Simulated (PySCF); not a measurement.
In(Cl)2(Me)(OH2) (CH5Cl2InO), SMILES O.[CH3][In]([Cl])[Cl] (of its parts, which are bonded in the computed structure), neutral, multiplicity 1. Atoms are numbered in the order given.

```xyz
10

In     0.0779     0.3564     0.0000
Cl     0.4942    -0.9676    -1.9611
Cl     0.4942    -0.9676     1.9611
C     -0.0552     2.5045     0.0000
H     -0.5923     2.8270    -0.9019
H     -0.5923     2.8270     0.9019
H      0.9606     2.9226     0.0000
O     -2.0309    -0.7004     0.0000
H     -1.9084    -1.2812    -0.7737
H     -1.9084    -1.2812     0.7737
```

The structure is a stationary point at B3LYP-D3(BJ)/def2-SVP. The structure was generated by enumeration; whether it is a known compound was not checked. The def2 effective core potentials stand for the cores of In; spin–orbit coupling is left out.

These are C-PCM-B3LYP/def2-SVP in PySCF values and carry that method's errors.

The values are the electrostatic part of the solvation free energy, E(continuum) − E(gas) at the gas-phase geometry, in a cavity of scaled van der Waals radii (PySCF's table); cavitation and dispersion terms are not included. A continuum can't describe solvent molecules that bind to the metal. In vacuum the orbital gap is 6.52 eV. The dipole moment in vacuum is 2.89 D.

### Question
Estimate the values in water (ε = 78.36), methanol (ε = 32.61), chlorobenzene (ε = 5.70). (The exact figures need the calculation; the answer reports its results.)

### Answer

```tsv
solvent	ε	ΔG(elec) (kcal/mol)	dipole (D)	gap (eV)
water	78.36	-10.6	3.72	6.66
methanol	32.61	-10.4	3.70	6.66
chlorobenzene	5.70	-8.7	3.56	6.65
```
